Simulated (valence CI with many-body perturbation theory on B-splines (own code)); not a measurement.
**Level structure of Db2+**

Method: valence CI with perturbative core correlation (CI+MBPT): three valence electrons over a frozen Dirac-Fock core [Rn] 5f14, radial functions for each j: 7 s, 7 p, 8 d, 6 f, 4 g, 1 h, with the one-electron correlation potential Σ1, the two-electron term Σ2, the three-electron term Σ3, Breit, model QED; selected CI, second order for the rest, scaled by the run's own slope (own B-spline code, finite nucleus).

No measured levels were compared; by estimate terms of the open shell hold to 2 to 4 % of their energy, and close levels can change places; different configurations can be misplaced against each other by 1,000 to 8,000 cm⁻¹.

Levels 91 to 135 of 245, with energies above the lowest level, (6d3/2^2 7s) J=3/2 [a]. "Leading %" is the weight of the configuration and term that name the level; weights of strongly mixed levels are sums over their largest components and can fall short. In the jj column 3d3/2^4 stands for four electrons in 3d with j = 3/2. Lifetimes count E1, E2, E3, M1 and M2 decay at the calculated energies, and are blank where another channel may lead or the interval is too uncertain; long ones can be off by a factor of two.

```tsv
No.	Configuration	Term	J	E (cm⁻¹)	Leading %	Second component	Lifetime	Leading jj
91	6d2.7p	4P°	1/2	90831	33	29 % 6d.7s.7p 2P°	715 ps	6d3/2 6d5/2 7p3/2 (43 %)
92	6d2.7p	4P°	5/2	91650	58	17 % 6d2.7p 2D°	578 ps	6d3/2 6d5/2 7p3/2 (80 %)
93	6d2.7p	4D°	7/2	92836	72	20 % 6d.7s.7p 2F°	584 ps	6d3/2 6d5/2 7p3/2 (44 %)
94	6d2.7p	2P°	3/2	94984	32	21 % 6d2.7p 2D°	727 ps	6d3/2 6d5/2 7p3/2 (64 %)
95	6d2.7p	2P°	1/2	95160	70	10 % 6d2.7p 2S°	999 ps	6d5/2^2 7p1/2 (54 %)
96	6d2.7p	2G°	9/2	95427	51	25 % 6d2.7p 4F°	634 ps	6d5/2^2 7p3/2 (79 %)
97	6d2.7p	2D°	3/2	97139	38	20 % 6d.7s.7p 2P°	409 ps	6d3/2 6d5/2 7p3/2 (33 %)
98	6d2.7p	2H°	11/2	97234	80	17 % 6d2.7p 4G°	828 ps	6d5/2^2 7p3/2 (59 %)
99	6d2.7p	2F°	5/2	100302	45	20 % 6d2.7p 2D°	400 ps	6d3/2 6d5/2 7p3/2 (68 %)
100	7s.7p2	4P	1/2	100770	68	16 % 7s.7p2 2S	1.45 ns	7s 7p1/2^2 (83 %)
101	6d2.7p	2F°	7/2	100979	56	13 % 6d2.7p 2G°	489 ps	6d5/2^2 7p3/2 (77 %)
102	6d2.7p	2D°	5/2	101587	34	17 % 6d2.7p 4P°	491 ps	6d5/2^2 7p3/2 (69 %)
103	6d2.7p	2P°	1/2	101631	67	17 % 6d.7s.7p 2P°	455 ps	6d3/2 6d5/2 7p3/2 (53 %)
104	6d.7p2	4F	3/2	103313	38	18 % 6d.7p2 2D	722 ps	6d3/2 7p1/2^2 (87 %)
105	6d2.7p	2F°	7/2	106241	41	34 % 6d.7s.7p 2F°	464 ps	6d5/2^2 7p3/2 (48 %)
106	6d2.7p	2P°	1/2	106712	63	25 % 6d.7s.7p 2P°	729 ps	6d5/2^2 7p3/2 (46 %)
107	6d2.7p	2D°	5/2	106736	34	28 % 6d2.7p 2F°	408 ps	6d5/2^2 7p3/2 (70 %)
108	6d2.7p	2P°	3/2	109479	36	12 % 6d2.7p 2D°	411 ps	6d5/2^2 7p3/2 (61 %)
109	6d2.8s	4F	3/2	109706	58	18 % 6d2.8s 2D	877 ps	6d3/2^2 8s (77 %)
110	6d2.8s	2F	5/2	109892	26	25 % 6d2.8s 4F	883 ps	6d3/2^2 8s (72 %)
111	6d.7s.8s	4D	1/2	110894	91		704 ps	6d3/2 7s 8s (91 %)
112	6d.7s.8s	4D	3/2	111730	68	13 % 6d2.8s 4F	750 ps	6d3/2 7s 8s (77 %)
113	6d.7s.8s	4D	5/2	113304	49	12 % 6d2.8s 2F	781 ps	6d3/2 7s 8s (62 %)
114	6d.7s.8s	2D	3/2	115521	71	5 % 7s.7p2 4P	1.06 ns	6d3/2 7s 8s (71 %)
115	7s2.8s	2S	1/2	115728	40	10 % 6d2.8s 2S	649 ps	7s^2 8s (40 %)
116	7s.7p2	4P	3/2	116246	61	5 % 6d.7s.8s 2D	1.44 ns	7s 7p1/2 7p3/2 (65 %)
117	6d.7p2	4F	5/2	116718	48	11 % 6d.7p2 2D	626 ps	6d5/2 7p1/2^2 (52 %)
118	6d.7p2	2F	5/2	117218	16	15 % 6d.7s.7d 2F	1.01 ns	6d3/2 7p1/2 7p3/2 (25 %)
119	6d2.7d	2P	1/2	117729	25	24 % 6d2.7d 4D	621 ps	6d3/2^2 7d3/2 (38 %)
120	6d2.7d	4H	7/2	117877	45	30 % 6d2.7d 2G	617 ps	6d3/2^2 7d3/2 (79 %)
121	6d.7p2	4F	3/2	117894	19	12 % 6d.7p2 2P	620 ps	6d3/2 7p1/2 7p3/2 (42 %)
122	6d2.7d	2F	5/2	118322	25	22 % 6d2.7d 4G	691 ps	6d3/2^2 7d3/2 (57 %)
123	6d2.7d	4P	1/2	118922	20	10 % 7s.7p2 2P	578 ps	6d3/2^2 7d5/2 (28 %)
124	7s.7p2	2D	5/2	118981	21	18 % 7s.7p2 4P	1.25 ns	7s 7p1/2 7p3/2 (39 %)
125	6d.7p2	2G	7/2	119384	22	12 % 6d.7s.7d 2G	1.21 ns	6d3/2 7p1/2 7p3/2 (44 %)
126	6d2.7p	2P°	3/2	119397	73	5 % 7s2.7p 2P°	551 ps	6d5/2^2 7p3/2 (75 %)
127	6d2.8s	4F	7/2	120200	74	18 % 6d2.8s 2F	957 ps	6d3/2 6d5/2 8s (91 %)
128	6d.7s.7d	2D	3/2	120241	18	17 % 6d.7s.7d 4D	971 ps	6d3/2 7s 7d3/2 (46 %)
129	6d2.8s	4F	5/2	120587	38	33 % 6d2.8s 2F	898 ps	6d3/2 6d5/2 8s (71 %)
130	6d.7s.7d	4G	5/2	121218	74	10 % 6d.7s.7d 2F	487 ps	6d3/2 7s 7d3/2 (83 %)
131	6d2.7d	4H	9/2	121392	28	21 % 6d2.7d 2G	949 ps	6d3/2^2 7d5/2 (77 %)
132	6d.7s.7d	2P	1/2	121560	33	21 % 6d.7s.7d 4D	853 ps	6d3/2 7s 7d3/2 (57 %)
133	6d.7s.8s	4D	7/2	121806	40	10 % 6d.7s.7d 2F	778 ps	6d5/2 7s 8s (40 %)
134	6d.7s.8s	4D	5/2	121995	22	16 % 6d2.8s 2D	796 ps	6d5/2 7s 8s (38 %)
135	6d.7s.7d	4F	3/2	122166	7	7 % 6d2.8s 2D	592 ps	6d3/2 7s 7d3/2 (26 %)
```

Where two levels of one J and parity lie close, their mixing, g and order are uncertain.

The calculation behind this took 2.4 min of wall time on one thread of Intel Xeon at 2.3 GHz. The host was shared with other jobs.
